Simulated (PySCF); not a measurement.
# Electron correlation in In⁺ (indium, charge +1)

[Kr] 4d10 5s2, closed-shell 1S. Computed with PySCF 2.14 in x2c-QZVPPall (13s9p7d4f1g, 112 functions), with scalar relativity by spin-free X2C-1e. Frozen: [Kr] 4d10; 2 electrons correlated.

With two correlated electrons CCSD is exact within the correlated space (frozen core and kept virtual orbitals).

```json
{"level": "CCSD", "correlation energy (mhartree)": "-32.99"}
```

Diagnostics: T1 = 0.0063, D1 = 0.0090, largest double amplitude 0.095.

**Question.** Is a single reference adequate?

**Answer.** Mostly. T1 lies below 0.03, but a double amplitude of this size points to a near-degeneracy that CCSD handles and MP2 describes poorly.
